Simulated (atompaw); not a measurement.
# Cutoff test, Au (Z = 79), PAW (atompaw)

* Element: gold
* Generator: atompaw 4.2.0.5
* Type: PAW
* Functional: LDA (PW92)
* Relativity: scalar-relativistic
* Frozen core: [Kr] 4d10 4f14
* Valence charge: 19
* Reference configuration: 5s2 5p6 5d10 6s1 6p0
* Partial waves: 5s (bound): rc 1.35 bohr; 6s (bound): rc 2.20 bohr; 5p (bound): rc 1.40 bohr; 6p (bound, empty): rc 2.05 bohr; 5d (bound): rc 2.20 bohr; 5d channel at 0.15 Ry: rc 2.20 bohr; 5f channel at 0.2 Ry: rc 2.20 bohr
* Local potential: bessel scheme, radius 1.55 bohr
* Core correction: smooth core density matched at 1.50 bohr
* Augmentation charge: sinc compensation charge, radius 2.10 bohr; PAW radius 2.20 bohr; waves and projectors: custom rrkj gramschmidtortho

The pseudo-atom Hamiltonian at the reference potential is diagonalised in spherical Bessel functions j_l(qr) that vanish at 20 bohr, with q² up to the cutoff. All-electron valence levels (Ry): 5s -7.9950, 6s -0.4471, 5p -4.4144, 6p -0.0648, 5d -0.5230.

**Question.** How do the lowest levels (Ry) of each channel move with the cutoff, and are there ghosts?

**Answer.**

```csv
cutoff (Ry),s #1,s #2,s #3,p #1,p #2,p #3,d #1,d #2,f #1,f #2,Σ f·Δε (mRy)
8,-4.8909,-0.4466,0.0135,-0.0692,0.0561,0.1773,-0.2457,0.0718,0.1157,0.2466,35052.8
12,-7.1804,-0.4468,0.0134,-0.7454,-0.0614,0.0573,-0.4526,0.0706,0.1157,0.2466,24347.6
15,-7.6028,-0.4470,0.0134,-3.0489,-0.0647,0.0568,-0.4960,0.0704,0.1157,0.2466,9247.4
21,-7.9457,-0.4471,0.0134,-4.0877,-0.0647,0.0568,-0.5222,0.0703,0.1157,0.2466,2066.8
30,-7.9918,-0.4471,0.0134,-4.3849,-0.0648,0.0568,-0.5226,0.0703,0.1157,0.2466,186.5
40,-7.9943,-0.4471,0.0134,-4.4122,-0.0648,0.0568,-0.5230,0.0703,0.1157,0.2466,14.5
45,-7.9944,-0.4471,0.0134,-4.4135,-0.0648,0.0568,-0.5230,0.0703,0.1157,0.2466,6.7
55,-7.9948,-0.4471,0.0134,-4.4136,-0.0648,0.0568,-0.5230,0.0703,0.1157,0.2466,5.1
70,-7.9950,-0.4471,0.0134,-4.4141,-0.0648,0.0568,-0.5230,0.0703,0.1157,0.2466,1.6
80,-7.9950,-0.4471,0.0134,-4.4142,-0.0648,0.0568,-0.5230,0.0703,0.1157,0.2466,0.7
100,-7.9950,-0.4471,0.0134,-4.4143,-0.0648,0.0568,-0.5230,0.0703,0.1157,0.2466,0.5
400,-7.9950,-0.4471,0.0134,-4.4143,-0.0648,0.0568,-0.5230,0.0703,0.1157,0.2466,0.0
```

Result: no extra level below or beside the all-electron valence levels (s, p, d, f tested); 10 mRy is reached at 45 Ry and 1 mRy at 80 Ry.

Cost: the atompaw run behind this took 7.1 s on one thread (processor not recorded).
